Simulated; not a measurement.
The gradient vanishes at this geometry of Al2H4N (point group D2h).

```xyz
7

N      0.0000     0.0000     0.0005
Al    -1.7503     0.2418     0.1365
Al     1.7503    -0.2417    -0.1360
H     -2.2762     1.7185     0.2983
H     -2.6732    -1.0346     0.0865
H      2.2761    -1.7184    -0.2988
H      2.6733     1.0345    -0.0871
```
Charge 0, spin multiplicity 2.

Q: A frequency calculation with r2SCAN0/def2-TZVP, unrestricted follows. What does it show?

A: Minimum. Harmonic wavenumbers (cm⁻¹): 99, 126, 209, 436, 475, 567 (the lowest ones). Another start of this set ends 106.8 kJ/mol lower at this level ([AlH][NH][AlH2]; Cs). At this point <S²> = 0.76.
